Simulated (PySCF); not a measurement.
**What settings do to a single point of [Yb(P5)]2+**

The sound run of [Yb(P5)]2+ (singlet in the valence; each metal's 4f electrons, 13 of them, lie in its core potential, out of spins and levels) uses PySCF 2.14.0, RKS BP86, Yb lcecp-1-SVP with ECP59, P def2-SVP; non-relativistic Hamiltonian with scalar-relativistic core potentials where named; density fitting; no spin-orbit coupling, grid (50, 194), threshold 1e-8 Eh and 55 cycles, at the relaxed geometry:

```xyz
6

Yb    0.0000    0.0000   -1.0178
P     1.8604    0.0000    1.1573
P     0.5749    1.7694    1.1573
P    -1.5051    1.0935    1.1573
P    -1.5051   -1.0935    1.1573
P     0.5749   -1.7693    1.1573
```

There Yb1 has a Mulliken charge of 1.12 e and the dipole about the centre of mass is 2.60 D. Each run below changes one thing and starts from free metal ions and neutral atoms unless it says otherwise; with 55 cycles, smearing, a level shift and second-order steps follow where DIIS fails, and their cycles count. Energy shifts count from the sound run. On f atoms grids over 110 angular points are at least (60, 302).

| change | outcome | cycles | energy shift (eV) | largest force component (eV/Å) | charge on Yb1 (e) | dipole about the centre of mass (D) |
| --- | --- | --- | --- | --- | --- | --- |
| start from the bare core Hamiltonian, limit 97 cycles | converged | 23 | 0.0000 | 0.01 | 1.12 | 2.60 |
| grid (99, 590) | converged | 10 | -0.0009 | 0.01 | 1.12 | 2.60 |

(1) One further run converged with energy shift (eV) 0.45, largest force component (eV/Å) 1.49, charge on Yb1 (e) 1.13, dipole about the centre of mass (D) 2.89. Which change was it?
A. all coordinates × 1.05
B. charge changed by -3, spin kept, limit 76 cycles
C. threshold 0.0001

(2) And the other changes listed?

Forces carry noise of the integration grid, about 0.01 to 0.03 eV/Å.

An lcecp potential fixes the number of 4f electrons, so in runs with it no electron can move into or out of that shell.

Results:

(1) A.

(2) 
```tsv
change	outcome	cycles	energy shift (eV)	largest force component (eV/Å)	charge on Yb1 (e)	dipole about the centre of mass (D)
threshold 0.0001	converged	8	0.0006	0.02	1.12	2.61
charge changed by -3, spin kept, limit 76 cycles	refused	–	–	–	–	–
```

Cost: 6 of the runs behind this (PySCF; inputs of 6 atoms) took 7.8 to 42 s of wall time each (median 16 s), on 2 threads of Intel Xeon at 2.6 GHz (Ice Lake). The hosts were shared, so the times are rough.
